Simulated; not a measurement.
Reactions of `C[S][Cd][F]`.

Isolated molecules relaxed with PBE0-D4/def2-TZVP; ΔE leaves out vibrations. CBS: MP2 limit from def2 TZ/QZ plus the TZ coupled-cluster correction, frozen cores. This one scheme is used for every species. Double bonds are as drawn, so ΔE can hold a change between cis and trans. DFT in def2-TZVPP. def2 core potentials past Kr. For Br, Cd, Ge, Sc, Sn outer-core shells are correlated without core-valence functions, which leaves a few kJ/mol of doubt a bond. Scalar relativity is left out up to krypton. One conformer a species, not always the lowest.

```tsv
reaction	B2PLYP (eV)	CCSD/CBS(def2) (eV)	r2SCAN-D4 (eV)	HF/CBS(def2) (eV)
`C[S][Cd][F]` + HCl → `[F][Cd][Cl]` + CH₃SH	-0.35	-0.39	-0.32	-0.64
`C[S][Cd][F]` + `CB[SiH2]CC` → `C[CH2][Cd][F]` + `CB[SiH2]SC`	0.19	0.28	0.19	0.46
`C[S][Cd][F]` + `[CH3][Ge]([F])([F])[Br]` → `[F][Cd][Br]` + `C[S][Ge]([CH3])([F])[F]`	-0.24	-0.32	-0.23	-0.42
`C[S][Cd][F]` + NH₃ → `[NH2][Cd][F]` + CH₃SH	0.89	0.95	0.94	1.02
`C[S][Cd][F]` + `[NH2][Ge]([NH2])([NH2])[F]` → `C[S][Cd][NH2]` + `[NH2][Ge]([NH2])([F])[F]`	-0.11	-0.02	-0.07	0.01
`C[S][Cd][F]` + `C[N](C)[Sc]([F])[O][SiH3]` → `C[S][Cd][N](C)C` + `[F][Sc]([F])[O][SiH3]`	-0.59	-0.49	-0.53	-0.49
`C[S][Cd][F]` + `Oc1ccccc1` → `[OH][Cd][F]` + `CSc1ccccc1`	0.55	0.55	0.58	0.79
`C[S][Cd][F]` + `C[S][Sn][S]C` → `C[S][Cd][S]C` + `C[S][Sn][F]`	-0.70	-0.66	-0.65	-0.75
`C[S][Cd][F]` + `[SiH3]/N=C/Cl` → `C/C(Cl)=N\[SiH3]` + `[F][Cd][SH]`	-0.47	-0.51	-0.52	-0.50
`C[S][Cd][F]` + `C1[SiH2]C[SiH2]1` → `C[SiH]1C[SiH2]C1` + `[F][Cd][SH]`	-0.71	-0.75	-0.74	-0.72
```

Problem. Give the CCSD(T)/CBS values in the same order. (Estimate.)

Solution. The calculation gave: -0.35, 0.24, -0.30, 0.94, -0.04, -0.50, 0.50, -0.64, -0.50, -0.74 eV.

Largest T1 diagnostic: 0.017, for `[OH][Cd][F]`.

Wall times of runs on species here (2 to 16 atoms): PBE0-D4/def2-TZVPP single point (29 runs), 0.2 to 13 s each on 2 to 4 threads, plus one NVIDIA H100 GPU for 7 of the runs; PBE0-D4/def2-TZVP vibrational analysis (25 runs), 1.5 s to 4.7 min each on 2 to 4 threads, plus one NVIDIA H100 GPU for 5 of the runs. They ran on various AMD EPYC, Arm Neoverse and Intel Xeon processors (where recorded). Some hosts and some GPUs were shared, and the program was a development build.
